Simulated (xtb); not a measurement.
Intended: C3H5O (SMILES [CH2-]C(C)=O), charge -1, singlet, at a GFN2-xTB geometry, GFN2-xTB (xtb).

Here is a job for xtb.
```
$ xtb mol.xyz --gfn 2 --chrg -1 --uhf 0 --alpb df --json

# file mol.xyz
9

O     -0.67653394     0.12080852     1.21849510
C     -0.06126888     0.12894007     0.10847307
C      0.32612189     1.21183915    -0.61146032
C      0.29018244    -1.25671085    -0.49963221
H      0.90307626    -1.82217287     0.20553908
H      0.12514782     2.21732524    -0.26908379
H      0.85011731     1.12295012    -1.55489426
H      0.83013761    -1.16372880    -1.44247163
H     -0.62642017    -1.82525203    -0.67133345
```

Output, abridged:

```
   ID    Z sym.   atoms
    1    8 O      1
    2    6 C      2-4
    3    1 H      5-9

           -------------------------------------------------
          |                Calculation Setup                |
           -------------------------------------------------

########################################################################
[ERROR] Program stopped due to fatal error
-2- Could not setup defaults
-1- solv_model_loadInternalParam: solvent: 'df' is not parametrized
########################################################################
```

Diagnose this run.

The solvent name is misspelt. The program stops before any SCF cycle: `-1- solv_model_loadInternalParam: solvent: 'df' is not parametrized`. Mend: a solvent from the ALPB list, or none as in the mended run.
```diff
-$ xtb mol.xyz --gfn 2 --chrg -1 --uhf 0 --alpb df --json
+$ xtb mol.xyz --gfn 2 --chrg -1 --uhf 0 --json
```
The mended run converges to -13.19044 Eh.
